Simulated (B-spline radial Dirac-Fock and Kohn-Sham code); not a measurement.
**Electron momentum distribution of U¹⁶⁺: Compton profiles**

System: the U¹⁶⁺ ion in the configuration 1s2 2s2 2p6 3s2 3p6 3d10 4s2 4p6 4d10 4f14 5s2 5p6 5d8.

Model: the impulse approximation on configuration-average Dirac-Fock orbitals. Program: an atomic code on a B-spline grid. pz is in atomic units of momentum; subshell profiles are per electron, for a selection of subshells; open shells are spread over both j values by their weights.

```tsv
pz	J total	J 2p1/2	J 3s1/2	J 3p3/2	J 5d5/2
0	5.173	0.0128	0.0584	0.0379	0.135
0.3	5.159	0.0128	0.0583	0.0379	0.135
0.4	5.148	0.0128	0.0582	0.0379	0.135
0.5	5.134	0.0128	0.0581	0.0379	0.135
0.6	5.116	0.0128	0.0580	0.0379	0.135
0.8	5.070	0.0128	0.0578	0.0379	0.135
1	5.009	0.0128	0.0574	0.0379	0.134
1.2	4.931	0.0128	0.0570	0.0379	0.134
1.4	4.835	0.0128	0.0565	0.0379	0.132
1.6	4.720	0.0128	0.0559	0.0379	0.130
1.8	4.588	0.0128	0.0553	0.0379	0.127
2	4.439	0.0128	0.0546	0.0378	0.122
2.5	4.016	0.0128	0.0526	0.0378	0.105
3	3.570	0.0128	0.0502	0.0376	0.0814
4	2.831	0.0128	0.0448	0.0371	0.0368
5	2.372	0.0128	0.0386	0.0361	0.0136
7	1.777	0.0128	0.0263	0.0324	0.00675
10	1.083	0.0126	0.0126	0.0235	0.00403
15	0.5358	0.0120	0.00484	0.00916	0.000592
20	0.3073	0.0110	0.00446	0.00292	0.000467
30	0.1239	0.00788	0.00232	0.00163	0.000206
40	0.05963	0.00492	0.000592	0.00125	5.42e-05
60	0.01961	0.00166	0.000140	0.000348	4.07e-06
100	0.004635	0.000226	8.51e-05	2.56e-05	< 1e-6
```

J(0) = 5.173. The 5p3/2 subshell gives the largest part, 13 %.

Mean momentum ⟨p⟩ by subshell (a.u.): 1s1/2 111, 2s1/2 39.6, 2p1/2 51.3, 2p3/2 41.3, 3s1/2 19.6, 3p1/2 23.3, 3p3/2 20.3, 3d3/2 24.4, 3d5/2 23.5, 4s1/2 10.5, 4p1/2 11.8, 4p3/2 10.6, 4d3/2 11.9, 4d5/2 11.5, 4f5/2 12.6, 4f7/2 12.4, 5s1/2 5.34, 5p1/2 5.78, 5p3/2 5.28, 5d3/2 5.55, 5d5/2 5.40.

Values without a named source are computed, but for edge energies of neutral atoms, which are taken from tables.
